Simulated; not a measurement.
The numbers below are computed, except where a source is named.
Species: Am4+. Configuration: [Hg] 5f7 6p4 (not the ground configuration). Level of theory: Dirac Kohn-Sham, PBE, spin-unpolarised, spherical densities, finite nucleus; open shells fill j = l - 1/2 first; Fermi nuclear charge, rms radius 5.9048 fm (a radial shooting solver on a logarithmic mesh with Libxc functionals).

Normalised radial functions P(r) = r R(r) (large component), r in bohr:

r	5f7/2
0.001533	0.0000
0.001785	0.0000
0.002078	0.0000
0.002419	0.0000
0.002794	0.0000
0.003253	0.0000
0.003786	0.0000
0.004408	0.0000
0.005132	0.0000
0.005974	0.0000
0.006955	0.0000
0.008096	0.0001
0.009426	0.0001
0.01097	0.0002
0.01277	0.0003
0.01487	0.0006
0.01731	0.0010
0.02015	0.0017
0.02346	0.0028
0.02731	0.0047
0.0318	0.0079
0.03702	0.0128
0.0431	0.0205
0.05017	0.0323
0.05841	0.0498
0.06745	0.0734
0.07853	0.1076
0.09142	0.1529
0.1064	0.2097
0.1239	0.2763
0.1442	0.3475
0.1679	0.4142
0.1955	0.4630
0.2276	0.4781
0.2649	0.4438
0.3084	0.3491
0.359	0.1918
0.418	-0.0184
0.4866	-0.2603
0.5665	-0.5036
0.6595	-0.7152
0.7677	-0.8665
0.8938	-0.9425
1.04	-0.9433
1.211	-0.8815
1.41	-0.7751
1.629	-0.6499
1.896	-0.5084
2.207	-0.3719
2.569	-0.2525
2.991	-0.1574
3.482	-0.0884
4.054	-0.0436
4.719	-0.0184
5.494	-0.0065
6.396	-0.0019
7.446	-0.0004

5f7/2: eigenvalue -39.525 eV, 1 radial node at r = 0.413 bohr, <r> = 1.26 bohr, 90 % of the charge inside 1.99 bohr.

The calculation behind this took 0.23 s on one thread (processor not recorded).
